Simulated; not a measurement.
Values are calculated unless marked as measured or tabulated.
Isoelectronic series with 17 electrons, all held in the configuration [Ne] 3s2 3p5, which need not be the ground one along the series. Level of theory: scalar-relativistic Kohn-Sham, r2SCAN, spin-unpolarised, spherical densities, finite nucleus; meta-GGA in the generalised Kohn-Sham scheme; Fermi nuclear charge, rms radius of each element as measured or else 0.836 A^(1/3) + 0.57 fm (a radial shooting solver on a logarithmic mesh with Libxc functionals). Total energies (hartree) and mean radii <r> (bohr):

\begin{tabular}{lrrrrr}
ion & E (hartree) & 3p & 3s & 2p & 2s \\ \hline
Cl & -461.58495 & 1.837 & 1.545 & 0.4063 & 0.4425 \\
Mn8+ & -1136.89828 & 0.7941 & 0.7808 & 0.2461 & 0.2780 \\
As16+ & -2130.14088 & 0.5193 & 0.5255 & 0.1758 & 0.2010 \\
Nb24+ & -3450.49720 & 0.3861 & 0.3951 & 0.1362 & 0.1563 \\
In32+ & -5111.15473 & 0.3068 & 0.3151 & 0.1108 & 0.1270 \\
La40+ & -7129.6890 & 0.2539 & 0.2607 & 0.09301 & 0.1062 \\
Tb48+ & -9529.0525 & 0.2159 & 0.2210 & 0.07987 & 0.09049 \\
Ta56+ & -12339.0422 & 0.1873 & 0.1905 & 0.06972 & 0.07815 \\
Tl64+ & -15598.9414 & 0.1649 & 0.1661 & 0.06162 & 0.06810 \\
Ac72+ & -19360.5875 & 0.1467 & 0.1461 & 0.05499 & 0.05967 \\
Bk80+ & -23694.9660 & 0.1318 & 0.1291 & 0.04944 & 0.05241 \\
Db88+ & -28700.9845 & 0.1192 & 0.1143 & 0.04472 & 0.04600 \\
\end{tabular}

Timing: 12 timed runs behind this took 0.06 to 0.07 s of wall time each (median 0.07 s), on one thread (processor not recorded).
